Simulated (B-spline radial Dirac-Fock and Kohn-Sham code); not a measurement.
# Core-level shifts of lawrencium with charge state

Level of theory: multi-electron Dirac-Fock with separately optimised hole states, Breit and Lamb-shift corrections added in first order; a radial B-spline solver. Each ion is free and in its tabulated ground configuration. Correlation and solid-state effects are left out.

Reference: Lr⁴⁷⁺, [Kr] 4d10 4f10, with 1s 155002.6 eV, 3p1/2 9457.4 eV, 4s 4024.3 eV, 4p3/2 3333.3 eV, 4d5/2 2921.6 eV, Kα1 (K-L3) 130626.7 eV, Kβ1 (K-M3) 147171.9 eV, Lα1 (L3-M5) 17526.4 eV. Shifts from it, in eV (a dash: the subshell is empty, belongs to an open shell averaged over j, or its hole state is left out as unreliable):

| ion | configuration | 1s | 3p1/2 | 4s | 4p3/2 | 4d5/2 | Kα1 | Kβ1 | Lα1 |
| --- | --- | --- | --- | --- | --- | --- | --- | --- | --- |
| Lr⁴⁸⁺ | [Kr] 4d10 4f9 | +96.9 | +98.6 | +83.0 | +78.7 | +78.2 | -2.05 | -0.32 | +1.13 |
| Lr⁴⁹⁺ | [Kr] 4d10 4f8 | +195.2 | +198.5 | +166.9 | +158.2 | +157.2 | -4.14 | -0.51 | +2.40 |
| Lr⁵⁰⁺ | [Kr] 4d10 4f7 | +294.9 | +299.8 | +251.6 | +238.5 | +237.0 | -6.28 | -0.55 | +3.82 |
| Lr⁵¹⁺ | [Kr] 4d10 4f6 | +396.0 | +402.4 | +337.1 | +319.6 | +317.7 | -8.46 | -0.45 | +5.37 |
| Lr⁵²⁺ | [Kr] 4d10 4f5 | +498.6 | +506.4 | +423.4 | +401.4 | +399.2 | -10.69 | -0.19 | +7.08 |
| Lr⁵³⁺ | [Kr] 4d10 4f4 | +602.6 | +611.7 | +510.6 | +484.0 | +481.6 | -12.96 | +0.23 | +8.94 |

Over this range K (1s) moves by +602.6 eV and Kα1 by -13.0 eV: a line is a difference of two levels that shift in the same direction.

Values without a named source are computed, but for edge energies of neutral atoms, which are taken from tables.
